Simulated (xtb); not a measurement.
H2ClSi, charge +1, singlet, at a GFN2-xTB geometry (a state made from the parent by changing its charge); GFN2-xTB run with xtb.

The xtb input:
```
$ xtb mol.xyz --gfn 2 --chrg 1 --json

# file mol.xyz
4

Si    -0.94269567     0.01012546    -0.02707879
Cl     0.98099277    -0.01053681     0.02817887
H     -1.72598901     1.23865864    -0.06654742
H     -1.75314884    -1.20128934    -0.03339030
```

Write the output that xtb gives for this input, abridged.


```
   ID    Z sym.   atoms
    1   14 Si     1
    2   17 Cl     2
    3    1 H      3, 4

           -------------------------------------------------
          |                Calculation Setup                |
           -------------------------------------------------

           -------------------------------------------------
          |                 G F N 2 - x T B                 |
           -------------------------------------------------

          ...................................................
          :                      SETUP                      :
          :.................................................:
          :  # basis functions                  22          :
          :  # atomic orbitals                  20          :
          :  # shells                            8          :
          :  # electrons                        12          :
          :  max. iterations                   250          :
          :  Hamiltonian                  GFN2-xTB          :
          :  restarted?                      false          :
          :  GBSA solvation                  false          :
          :  PC potential                    false          :
          :  electronic temp.          300.0000000     K    :
          :  accuracy                    1.0000000          :
          :  -> integral cutoff          0.2500000E+02      :
          :  -> integral neglect         0.1000000E-07      :
          :  -> SCF convergence          0.1000000E-05 Eh   :
          :  -> wf. convergence          0.1000000E-03 e    :
          :  Broyden damping             0.4000000          :
          :  net charge                          1          :
          :  unpaired electrons                  0          :
          ...................................................

 iter      E             dE          RMSdq      gap      omega  full diag
   1     -6.8927775 -0.689278E+01  0.192E+01    4.43       0.0  T
   2     -6.9150952 -0.223177E-01  0.136E+01    3.92       1.0  T
   3     -6.9159424 -0.847268E-03  0.381E+00    3.69       1.0  T
   4     -6.9195671 -0.362466E-02  0.130E+00    3.83       1.0  T
   5     -6.9200538 -0.486742E-03  0.242E-01    4.02       1.0  T
   6     -6.9200837 -0.298195E-04  0.205E-01    3.97       1.0  T
   7     -6.9201015 -0.178339E-04  0.253E-01    4.03       1.0  T
   8     -6.9198060  0.295470E-03  0.432E-01    3.90       1.0  T
   9     -6.9201222 -0.316173E-03  0.172E-01    3.95       1.0  T
[...]
         :: total energy              -6.886348059682 Eh    ::
[...]
        16                         -0.2082428              -5.6666
        17                         -0.1993462              -5.4245
       ...                                ...                  ...
        20                          0.5802761              15.7901
      -------------------------------------------------------------
                  HL-Gap            0.1467186 Eh            3.9924 eV
             Fermi-level           -0.5908485 Eh          -16.0778 eV

     #   Z          covCN         q      C6AA      α(0)
     1  14 Si       2.646     0.559   172.559    28.845
     2  17 Cl       0.806     0.208    93.066    14.758
     3   1 H        0.920     0.116     1.643     2.005
     4   1 H        0.920     0.116     1.643     2.005

 Mol. C6AA /au·bohr⁶  :        626.835157
 Mol. C8AA /au·bohr⁸  :      32461.011195
 Mol. α(0) /au        :         47.612805

Wiberg/Mayer (AO) data.
largest (>0.10) Wiberg bond orders for each atom

 ---------------------------------------------------------------------------
     #   Z sym  total        # sym  WBO       # sym  WBO       # sym  WBO
 ---------------------------------------------------------------------------
     1  14 Si   3.519 --     2 Cl   1.749     3 H    0.885     4 H    0.885
     2  17 Cl   1.851 --     1 Si   1.749
     3   1 H    0.986 --     1 Si   0.885
     4   1 H    0.986 --     1 Si   0.885
 ---------------------------------------------------------------------------

Topologies differ in total number of bonds
Writing topology from bond orders to xtbtopo.mol

molecular dipole:
                 x           y           z       tot (Debye)
 q only:       -1.375       0.015      -0.039
   full:       -1.023       0.011      -0.029       2.602
molecular quadrupole (traceless):
                xx          xy          yy          xz          yz          zz
 q only:        4.384      -0.060      -1.267       0.215      -0.028      -3.117
  q+dip:        6.061      -0.076      -1.127       0.315      -0.055      -4.933
   full:        3.833      -0.066      -2.324       0.154       0.009      -1.509

           -------------------------------------------------
          | TOTAL ENERGY               -6.886348059682 Eh   |
          | GRADIENT NORM               0.000011094684 Eh/α |
          | HOMO-LUMO GAP               3.992415276732 eV   |
           -------------------------------------------------

normal termination of xtb
```
